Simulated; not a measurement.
Spin states of [H9Si4]+, started from a rough xTB geometry. Each multiplicity (1, 3) was relaxed separately from this start (or a copy with other small noise):

```xyz
13

Si    -0.6313     2.2783    -0.0362
Si     0.0062    -0.0692     0.0456
Si     2.2645    -0.4989     0.3536
Si    -1.6606    -1.7517    -0.3267
H     -0.0003     2.8402    -1.2202
H     -0.1635     2.8590     1.2332
H     -2.1064     2.3834    -0.1336
H      3.0310     0.3508    -0.5372
H      2.5334    -1.9215     0.1156
H      2.5429    -0.2003     1.7444
H     -1.1627    -2.9695     0.2925
H     -1.7386    -1.9665    -1.7462
H     -2.9147    -1.3340     0.2154
```

Charge 1. Energies are electronic, without zero-point terms. Only these multiplicities were tried. The multiplicity alone is fixed; the spatial state is the one that the search reached.

**Question.** Give the order of the spin states from PBE0/def2-TZVP (unrestricted).

**Answer.** Singlet < triplet. The singlet lies lowest; the triplet follows 35.1 kcal/mol above it.

```
state    ΔE (kcal/mol)  <S²>  point group     bonding  Hessian
-------  -------------  ----  -----------  ----------  -------
singlet            0.0  0.00           Cs  same bonds  minimum
triplet           35.1  2.01           C1  same bonds  minimum
```

- singlet: Bond lengths (Å): Si1–Si2 2.358, Si1–H5 1.488, Si1–H6 1.479, Si1–H7 1.478, Si2–Si3 2.357, Si2–Si4 2.358, Si3–H8 1.479, Si3–H9 1.479 (the first ones only); angles (°): Si2–Si1–H5 99.3, Si2–Si1–H6 108.1, Si2–Si1–H7 108.7, H5–Si1–H6 112.3, H5–Si1–H7 112.6, H6–Si1–H7 114.5, Si1–Si2–Si3 119.7, Si1–Si2–Si4 120.7 (the first ones only).
- triplet: Bonds (Å): Si1–Si2 2.454, Si1–H5 1.478, Si1–H6 1.478, Si1–H7 1.487, Si2–Si3 2.452, Si2–Si4 2.364, Si3–H8 1.479, Si3–H9 1.487 (the first ones only); angles (°): Si2–Si1–H5 106.3, Si2–Si1–H6 109.4, Si2–Si1–H7 96.1, H5–Si1–H6 114.5, H5–Si1–H7 114.7, H6–Si1–H7 113.8, Si1–Si2–Si3 80.1, Si1–Si2–Si4 120.3 (the first ones only).
